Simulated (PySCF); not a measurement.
Identify the unknown among the candidates.

All candidates are C7H11NO.

* Dipole: 4.26 D [PBE0/pcSseg-1]
* NMR, other nuclei: isotropic shieldings of nuclei other than C and H, by class: 116 (1 N), -127 (1 O) ppm [GIAO PBE0/pcSseg-1]
* Rotational structure: rotational constants A, B, C: 3.091, 0.847, 0.673 GHz [GFN2-xTB]
* 13C NMR: chemical shifts (computed TMS as zero) by class: 168.8 (1 C), 142.7 (1 C), 137.9 (1 C), 125.6 (1 C), 109.3 (1 C), 26.4 (1 C), 22.4 (1 C) ppm [GIAO PBE0/pcSseg-1]
* 1H NMR: chemical shifts (computed TMS as zero) by class: 6.87 (1 H), 6.24 (1 H), 6.08 (1 H), 5.54 (1 H), 4.89 (1 H), 2.02 (3 H), 1.98 (3 H) ppm [GIAO PBE0/pcSseg-1]

Electronic properties: PySCF, gas phase, density fitting. Levels stand in brackets. Isolated species at its GFN2-xTB geometry (one conformer only). NMR classes are plain means over equivalent atoms (diastereotopic ones count apart unless rotation or inversion swaps them), as if these changed places fast.

Question: Which candidate is it?
A. `C#CCCCNC(C)=O`
B. `C=C(/C=C/C)NC(C)=O`
C. `N#C[C@H]1CCCCCO1`
D. `CC#C[C@@H](C)C(=O)NC`

Answer: B. It is `C=C(/C=C/C)NC(C)=O`. Numbering: `[CH2:1]=[C:2](/[CH:3]=[CH:4]/[CH3:5])[NH:6][C:7]([CH3:8])=[O:9]`. Its formula, C7H11NO, gives 3 degrees of unsaturation: 0 rings and 3 π bonds in the structure found. 7 carbons fall into 7 classes; from least to most shielded: amide carbonyl carbon [C7] (168.8 ppm), vinylic carbon bearing nitrogen [C2] (142.7 ppm), alkene CH carbon [C3] (137.9 ppm), alkene CH carbon [C4] (125.6 ppm), terminal =CH2 carbon [C1] (109.3 ppm), methyl carbon next to a carbonyl [C8] (26.4 ppm), allylic carbon [C5] (22.4 ppm). Hydrogen classes from least to most shielded: 1 H on a terminal =CH2 carbon, C1 (6.87 ppm), 1 H on an amide nitrogen, N6 (6.24 ppm), 1 H on an alkene CH carbon, C3 (6.08 ppm), 1 H on an alkene CH carbon, C4 (5.54 ppm), 1 H on a terminal =CH2 carbon, C1 (4.89 ppm), 3 H on a methyl carbon next to a carbonyl, C8 (2.02 ppm), 3 H on an allylic carbon, C5 (1.98 ppm). The other shieldings belong to: 116 ppm, amide nitrogen [N6]; -127 ppm, amide oxygen [O9]. The optimised geometry has point group C1 and is an asymmetric top.

The others, at the same levels:
- `C#CCCCNC(C)=O` fails: its computed 13C shifts are 168.8 (1 C), 89.0 (1 C), 76.0 (1 C), 40.6 (1 C), 34.4 (1 C), 24.4 (1 C), 18.5 (1 C) ppm, 1H shifts are 4.48 (1 H), 3.68 (2 H), 2.33 (2 H), 1.88 (3 H), 1.48 (2 H), 1.42 (1 H) ppm and rotational constant A is 4.594 GHz (against 3.091 GHz).
- `N#C[C@H]1CCCCCO1` fails: its computed 13C shifts are 124.8 (1 C), 68.9 (1 C), 66.8 (1 C), 40.4 (1 C), 35.8 (1 C), 34.8 (1 C), 27.4 (1 C) ppm, 1H shifts are 4.37 (1 H), 4.08 (1 H), 3.61 (1 H), 2.31 (1 H), 2.03 (1 H), 1.86 (1 H), 1.82 (1 H), 1.67 (1 H), 1.64 (1 H), 1.53 (1 H), 1.18 (1 H) ppm and rotational constant A is 2.917 GHz (against 3.091 GHz).
- `CC#C[C@@H](C)C(=O)NC` fails: its computed 13C shifts are 173.0 (1 C), 87.5 (1 C), 87.4 (1 C), 37.7 (1 C), 26.5 (1 C), 24.3 (1 C), 4.6 (1 C) ppm, 1H shifts are 5.54 (1 H), 3.10 (1 H), 3.07 (3 H), 2.05 (3 H), 1.36 (3 H) ppm and rotational constant A is 2.221 GHz (against 3.091 GHz).

Each candidate is one conformer, not necessarily the lowest. Dipoles, sizes and rotational constants follow the conformer. The torsions of the flexible species, by atom-mapped SMILES:
- `[CH2:1]=[C:2](/[CH:3]=[CH:4]/[CH3:5])[NH:6][C:7]([CH3:8])=[O:9]`: C1–C2–C3–C4 -168°, C1–C2–N6–C7 6°, C2–N6–C7–C8 -178°
- `[CH:1]#[C:2][CH2:3][CH2:4][CH2:5][NH:6][C:7]([CH3:8])=[O:9]`: C2–C3–C4–C5 66°, C3–C4–C5–N6 -178°, C4–C5–N6–C7 -104°, C5–N6–C7–C8 178°
- `[CH3:1][C:2]#[C:3][C@@H:4]([CH3:5])[C:6](=[O:7])[NH:8][CH3:9]`: C3–C4–C6–O7 143°, C4–C6–N8–C9 180°

The conformers of `N#C[C@H]1CCCCCO1` aren't listed.

Cost: 4 timed runs behind this (PBE0/pcSseg-1 NMR shielding; inputs of 20 atoms) needed 29 to 35 s of wall time each, on one thread of Arm Neoverse V2 (where recorded). Some hosts were shared with other jobs.
